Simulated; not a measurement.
Reactions of C3H6Te, SMILES `C=CC[TeH]`.

Calculated with an electronic-structure code (gas phase, PBE0-D4/def2-TZVP geometries, no zero-point term in ΔE). CCSD(T)/CBS adds triple-zeta CCSD(T) − MP2 to the extrapolated MP2 energy (def2 sets, frozen cores). This one scheme is used for every species. DFT in def2-TZVPP. def2 core potentials past Kr. For Ge, I, Se, Te outer-core shells are correlated without core-valence functions, which leaves a few kJ/mol of doubt a bond. Scalar relativity is left out up to krypton. Each species was taken in one conformer, which may not be the lowest.

| reaction | B2PLYP (kJ/mol) | CCSD(T)/CBS(def2) (kJ/mol) |
| --- | --- | --- |
| `C=CC[TeH]` + `C=[Se]` → `[Se]=C[TeH]` + `C=CC` | -36 | -27 |
| `C=CC[TeH]` + `CC=N` → `C/C=N\C[TeH]` + `C=C` | 35 | 34 |
| `C=CC[TeH]` + `CI` → `[TeH]CI` + `C=CC` | 11 | 9 |
| `C=CC[TeH]` + `C[O][GeH3]` → `[GeH3][O]C[TeH]` + `C=CC` | 0 | 1 |
| `C=CC[TeH]` + `[AlH2][CH2][SiH3]` → `[SiH3][CH2][AlH][TeH]` + `C=CC` | -164 | -166 |
| `C=CC[TeH]` + `O[SiH3]` → `[SiH3]OC[TeH]` + `C=C` | 64 | 66 |

Largest T1 diagnostic: 0.015, for `[Se]=C[TeH]`.

Wall times of runs on species here (4 to 12 atoms): PBE0-D4/def2-TZVPP single point (15 runs), 0.5 to 21 s each; PBE0-D4/def2-TZVP vibrational analysis (11 runs), 11 to 89 s each. They ran on 2 to 4 threads of various AMD EPYC, Arm Neoverse and Intel Xeon processors (where recorded). Some hosts were shared, so the times are rough. The program was a development build.
